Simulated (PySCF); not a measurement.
One ligand changed at a time: L-Au-X. Gas-phase values, no solvent. One relaxed conformer stands for each flexible species; it need not be the lowest. Multiplicities are imposed; where one is given, others were not computed.

These are TPSSh-D3(BJ)/def2-TZVP // PBE-D3(BJ)/def2-SVP run with PySCF 2.14.0 values and carry that method's errors. All candidates: neutral, multiplicity 1. 

- HOMO = -6.12 eV
- LUMO = -1.23 eV
- HOMO–LUMO gap = 4.89 eV

Identify which member has these values.
(A) [Au(H2O)(H)]
(B) [Au(H2O)(F)]
(C) [Au(CO)(H)]
(D) [Au(CO)(CN)]

A, [Au(H2O)(H)]. The others give [Au(H2O)(F)]: -6.71 eV, -1.99 eV, 4.72 eV; [Au(CO)(H)]: -7.24 eV, -2.67 eV, 4.57 eV; [Au(CO)(CN)]: -8.20 eV, -3.46 eV, 4.74 eV
